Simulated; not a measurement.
Og I, 118 electrons, occupied as [Rn] 5f14 6d10 7s2 7p6 (a chosen configuration; the ground configuration is not known).

All-electron calculation, Dirac Kohn-Sham, B86b exchange with PBE correlation, spin-unpolarised, spherical densities, point nucleus. Program: a radial shooting solver on a logarithmic mesh with Libxc functionals.

Energy parts (hartree):
total: -55201.7010
kinetic: 88823.9263
electron-nucleus: -162356.1200
Hartree: 19127.0018
exchange-correlation: -796.5091

Orbitals (lengths in bohr, moments of r in powers of bohr):
| orbital | occ. | eigenvalue (hartree) | <r> |
|---|---|---|---|
| 1s1/2 | 2 | -8264.229 | 0.008648 |
| 2s1/2 | 2 | -1729.083 | 0.03558 |
| 2p1/2 | 2 | -1674.206 | 0.02722 |
| 2p3/2 | 4 | -1124.315 | 0.04196 |
| 3s1/2 | 2 | -468.8422 | 0.09573 |
| 3p1/2 | 2 | -445.3738 | 0.08837 |
| 3p3/2 | 4 | -310.8842 | 0.1147 |
| 3d3/2 | 4 | -280.2982 | 0.09744 |
| 3d5/2 | 6 | -259.3906 | 0.1042 |
| 4s1/2 | 2 | -137.9881 | 0.2060 |
| 4p1/2 | 2 | -127.0089 | 0.2019 |
| 4p3/2 | 4 | -87.98757 | 0.2493 |
| 4d3/2 | 4 | -72.91799 | 0.2401 |
| 4d5/2 | 6 | -67.12643 | 0.2519 |
| 4f5/2 | 6 | -47.44331 | 0.2307 |
| 4f7/2 | 8 | -45.71039 | 0.2362 |
| 5s1/2 | 2 | -38.17048 | 0.4044 |
| 5p1/2 | 2 | -33.27309 | 0.4103 |
| 5p3/2 | 4 | -21.66400 | 0.5001 |
| 5d3/2 | 4 | -15.13504 | 0.5224 |
| 5d5/2 | 6 | -13.59057 | 0.5470 |
| 6s1/2 | 2 | -8.18307 | 0.7990 |
| 6p1/2 | 2 | -6.31370 | 0.8432 |
| 5f5/2 | 6 | -5.75428 | 0.6066 |
| 5f7/2 | 8 | -5.39535 | 0.6206 |
| 6p3/2 | 4 | -3.53826 | 1.056 |
| 6d3/2 | 4 | -1.43182 | 1.264 |
| 6d5/2 | 6 | -1.17757 | 1.345 |
| 7s1/2 | 2 | -1.02141 | 1.788 |
| 7p1/2 | 2 | -0.54177 | 2.085 |
| 7p3/2 | 4 | -0.20138 | 2.982 |

The highest occupied level is 7p3/2 at -5.480 eV. The density falls to 0.001 e/bohr^3 at r = 4.87 bohr.

The calculation behind this took 0.35 s of wall time on one thread (processor not recorded).
